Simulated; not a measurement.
`O[SiH](Cl)O[SiH2]Cl` + `[AlH2][CH2]Cl` → `O[SiH2]O[SiH2]Cl` + `Cl[CH2][AlH][Cl]`  (redistribution)

Program: an electronic-structure code. Geometries: PBE0-D4/def2-TZVP. ΔE: electronic, gas phase. CCSD(T)/CBS adds triple-zeta CCSD(T) − MP2 to the extrapolated MP2 energy (def2 sets, frozen cores). DFT in def2-TZVPP. Each species was taken in one conformer, which may not be the lowest. Close contacts that the SMILES don't draw, and that count in the energies: Al···Cl 2.46 Å in `Cl[CH2][AlH][Cl]`.

`O[SiH](Cl)O[SiH2]Cl`:

```xyz
10

O     0.929   -1.904    0.622
Si   -0.361   -0.984    0.961
Cl   -1.982   -1.580   -0.148
O    -0.103    0.590    0.626
Si    0.093    1.594   -0.640
Cl    1.146    0.619   -2.116
H     1.252   -1.936   -0.281
H    -0.651   -1.133    2.389
H     0.890    2.755   -0.202
H    -1.212    1.980   -1.212
```

`[AlH2][CH2]Cl`:

```xyz
7

Al    0.912    0.417    0.502
C    -0.707   -0.184   -0.443
Cl   -1.100   -1.892   -0.070
H     1.684   -0.553    1.481
H     1.396    1.907    0.236
H    -0.602   -0.107   -1.528
H    -1.584    0.413   -0.178
```

`O[SiH2]O[SiH2]Cl`:

```xyz
10

O     0.111    1.122    1.739
Si    0.727    1.239    0.229
O    -0.066    0.265   -0.831
Si   -0.801   -1.173   -0.946
Cl   -0.254   -2.355    0.655
H     0.239    0.298    2.214
H     0.514    2.635   -0.199
H     2.158    0.849    0.201
H    -2.269   -1.018   -0.888
H    -0.359   -1.862   -2.175
```

`Cl[CH2][AlH][Cl]`:

Z-matrix (Å, degrees):
```
C
Al 1 1.946
Cl 1 1.854 2 80.7
H 1 1.087 2 122.4 3 103.3
H 1 1.087 2 121.2 3 -103.3
Cl 2 2.100 1 117.0 3 95.3
H 2 1.570 1 122.4 3 -88.0
```

| level | ΔE (kJ/mol) | difference from CCSD(T)/CBS |
| --- | --- | --- |
| PBE-D4 | -69.8 | 3.2 |
| PBE0-D4 | -70.0 | 3.0 |
| ωB97X-V | -69.4 | 3.6 |
| ωB97M-V | -70.6 | 2.4 |
| HF/def2-TZVPP | -71.7 | 1.3 |
| MP2/def2-TZVPP | -75.2 | -2.2 |
| SCS-MP2/def2-TZVPP | -74.4 | -1.4 |
| MP2/def2-QZVPP | -74.0 | -1.0 |
| HF/CBS(def2) | -71.0 | 2.0 |
| MP2/CBS(def2) | -73.5 | -0.5 |
| CCSD(T)/CBS | -73.0 | 0 |

Largest T1 diagnostic among the species: 0.011.

In def2-TZVPP, CCSD(T) changes the Hartree–Fock value by −3.1 kJ/mol (the triples alone add −1.2 kJ/mol) and MP2 changes it by −3.5 kJ/mol. The D4 term adds +3.6 kJ/mol with B3LYP and +2.0 kJ/mol with PBE0; it sums over pairs of atoms, weighted by their polarisabilities, and B3LYP, whose exchange is more repulsive, gets the larger term.

B3LYP here is the variant with VWN-RPA as its local correlation; programs differ in this.

CCSD(T)/CBS has its own doubt, a few kJ/mol and more with outer-core shells, so smaller differences from it don't rank the levels.

Wall times of runs on species here (7 to 10 atoms): PBE-D4/def2-TZVPP single point (4 runs), 1.9 to 3 s each on 2 to 4 threads, plus one NVIDIA H100 GPU for one of the runs; wB97X-V/def2-TZVPP single point (4 runs), 4.1 to 11 s each on 2 to 4 threads, plus one NVIDIA H100 GPU for one of the runs; B97M-V/def2-TZVPP single point (3 runs), 9 to 12 s each on 2 to 4 threads; MP2/def2-QZVPP single point (4 runs), 3.2 to 28 s each on 2 to 4 threads, plus one NVIDIA H100 GPU for one of the runs; PBE0-D4/def2-TZVP relaxation (4 runs), 14 to 63 s each on 2 to 4 threads, plus one NVIDIA H100 GPU for one of the runs; PBE0-D4/def2-TZVP vibrational analysis (3 runs), 61 s to 2.3 min each on 2 to 4 threads. They ran on AMD EPYC 7R13 or Arm Neoverse V1 (where recorded). Some hosts and some GPUs were shared, so the times are rough. The program was a development build.
